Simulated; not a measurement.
Reactions of `C[BH][GeH2][CH3]`.

Isolated molecules relaxed with PBE0-D4/def2-TZVP; ΔE leaves out vibrations. CBS: MP2 limit from def2 TZ/QZ plus the TZ coupled-cluster correction, frozen cores. This one scheme is used for every species. Functionals use def2-TZVPP. B3LYP here is the variant with VWN-RPA as its local correlation; programs differ in this. Elements past krypton have def2 core potentials. For Ge, Sb, Se outer-core shells are correlated without core-valence functions, which leaves a few kJ/mol of doubt a bond. Scalar relativity is left out up to krypton. One conformer a species, not always the lowest.

```tsv
reaction	CCSD(T)/CBS(def2) (kJ/mol)
`C[BH][GeH2][CH3]` + `[CH3][Zn][NH2]` → `C[CH2][Zn][NH2]` + `C[BH][GeH3]`	46
`C[BH][GeH2][CH3]` + `CO[Si](N)(F)Cl` → `CN[Si](F)(Cl)OC` + `C[BH][GeH3]`	?
`C[BH][GeH2][CH3]` + `C[NH][AlH][Cl]` → `C[N](C)[AlH][Cl]` + `[BH2][GeH2][CH3]`	80
`C[BH][GeH2][CH3]` + HCl → `CBCl` + `[CH3][GeH3]`	-113
`C[BH][GeH2][CH3]` + PH₃ → `CBP` + `[CH3][GeH3]`	-40
`C[BH][GeH2][CH3]` + `C[SeH]` → `[CH3][GeH2][Se]C` + `BC`	-71
`C[BH][GeH2][CH3]` + `[NH2][GeH2][OH]` → `C[NH][GeH2][OH]` + `[BH2][GeH2][CH3]`	85
`C[BH][GeH2][CH3]` + stibine → `C[BH][SbH2]` + `[CH3][GeH3]`	?
`C[BH][GeH2][CH3]` + `NCS` → `CBSCN` + `[CH3][GeH3]`	?
`C[BH][GeH2][CH3]` + `OC=S` → `[CH3][GeH2][O]C=S` + `BC`	-48
```

Fill in the missing values. (Estimate.)

The calculation gave: `C[BH][GeH2][CH3]` + `CO[Si](N)(F)Cl` → `CN[Si](F)(Cl)OC` + `C[BH][GeH3]`: +68.0 kJ/mol; `C[BH][GeH2][CH3]` + stibine → `C[BH][SbH2]` + `[CH3][GeH3]`: -25.6 kJ/mol; `C[BH][GeH2][CH3]` + `NCS` → `CBSCN` + `[CH3][GeH3]`: -127.6 kJ/mol.

Largest T1 diagnostic: 0.018, for `OC=S`.

Wall-clock times of runs on species here (2 to 14 atoms): PBE0-D4/def2-TZVPP single point (25 runs), 0.2 to 8.5 s each on 2 to 4 threads, plus one NVIDIA H100 GPU for one of the runs; PBE0-D4/def2-TZVP vibrational analysis (20 runs), 1.5 s to 7.1 min each on 2 to 4 threads. They ran on various AMD EPYC, Arm Neoverse and Intel Xeon processors (where recorded). Some hosts and some GPUs were shared with other jobs. The program was a development build.
